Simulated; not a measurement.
Results of a calculation; reference values are marked as such.
Species: neutral helium. Configuration: [He].

Code: a radial shooting solver on a logarithmic mesh with Libxc functionals. Model: non-relativistic Kohn-Sham, PBEsol, spin-polarised, spherical densities, point nucleus.

Energy parts (Ry):
| part | energy |
|---|---|
| total | -5.71544 |
| kinetic | 5.62662 |
| electron-nucleus | -13.36066 |
| Hartree | 4.02718 |
| exchange-correlation | -2.00858 |

Orbitals (lengths in bohr, moments of r in powers of bohr):
| orbital | occ. | eigenvalue (Ry) | <r^2> |
|---|---|---|---|
| 1s | 2 | -1.13913 | 1.267 |

The highest occupied level is 1s at -15.499 eV. The density falls to 0.001 e/bohr^3 at r = 2.56 bohr. Virial ratio -V/T = 2.01579. Summed over all electrons, <r^2> = 2.534 bohr^2, which gives a Langevin (diamagnetic) susceptibility term of -2.01 x 10^-6 cm^3/mol. For comparison, the ionisation energy in NIST's Atomic Spectra Database is 24.587 eV (measured). In exact Kohn-Sham theory the highest level is minus the ionisation energy, but local and semilocal functionals leave it too shallow, through self-interaction and a potential that decays too fast; potentials with the right tail come closer. The electron density at the nucleus is 3.601 e/bohr^3.

Timing: the run behind this took 0.03 s on one thread (processor not recorded).
